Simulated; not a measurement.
Am XXI, configuration [Xe] 4f14 5d7. All-electron calculation, scalar-relativistic Kohn-Sham, PBE, spin-polarised, spherical densities, finite nucleus; open shells are filled with parallel spins first (spin-orbit coupling, left out, can overturn this in heavy ions); Fermi nuclear charge, rms radius 5.9048 fm. Program: a radial shooting solver on a logarithmic mesh with Libxc functionals.

Normalised radial functions P(r) = r R(r), r in bohr:

```
   r/bohr * 5s up, o 5p down, + 6s up (the largest magnitude, 1.54, reaches the edge; | marks zero, & curves that meet)
0.0005297                             o+*
0.0006069                             o+*
0.0007009                             o+*
 0.000803                             o +*
  0.00092                             o +*
 0.001063                             o +*
 0.001217                             o +*
 0.001406                             o + *
 0.001611                             o + *
 0.001845                             o + *
 0.002131                             o  +*
 0.002442                             o  + *
 0.002797                             |o + *
  0.00323                             |o + *
 0.003701                             |o + *
  0.00424                             |o + *
 0.004897                             |o +  *
  0.00561                             | o+ *
 0.006479                             | o+ *
 0.007423                             | o+ *
 0.008505                             |  &*
 0.009822                             | +*o
  0.01125                             |+* o
  0.01289                             |&   o
  0.01489                             &     o
  0.01706                           *+|     o
  0.01954                         * + |      o
  0.02257                        * +  |       o
  0.02586                      *  +   |       o
  0.02986                     *  +    |       o
  0.03421                     *  +    |      o
   0.0392                     *  +    |     o
  0.04527                       * +   |   o
  0.05186                         * + | o
  0.05942                            o&
  0.06862                         o   | + *
  0.07862                      o      |    +  *
   0.0908                   o         |     +    *
    0.104                  o          |      +    *
   0.1192                   o         |     +   *
   0.1376                      o      |  +  *
   0.1577                            &*
   0.1807                     *  +    |    o
   0.2086               *     +       |          o
    0.239             *      +        |              o
   0.2739              *      +       |              o
   0.3163                     *    +  |          o
   0.3624                             | * &
   0.4185                       o     |         +  *
   0.4794             o               |            +        *
   0.5493      o                      |           +              *
   0.6344   o                         |     +                    *
   0.7268    o                     +  |                      *
   0.8327         o       +           |                *
   0.9616          +    o             |          *
    1.102        +           o        |     *
    1.262          +             o    |  *
    1.458               +           o |*
     1.67                    +       o*
    1.929                         +   &
     2.21                           + &
    2.532                            +&
    2.924                             &
     3.35                             &
```

5s up: eigenvalue -763.35 eV, 4 radial nodes at r = 0.0145, 0.0603, 0.156, 0.353 bohr, <r> = 0.611 bohr, 90 % of the charge inside 0.856 bohr. 5p down: eigenvalue -633.05 eV, 3 radial nodes at r = 0.0571, 0.163, 0.383 bohr, <r> = 0.676 bohr, 90 % of the charge inside 0.951 bohr. 6s up (empty): eigenvalue -389.75 eV, 5 radial nodes at r = 0.0145, 0.0600, 0.154, 0.335, 0.700 bohr, <r> = 1.10 bohr, 90 % of the charge inside 1.52 bohr.

The calculation behind this took 0.3 s (wall time) on one thread (processor not recorded).
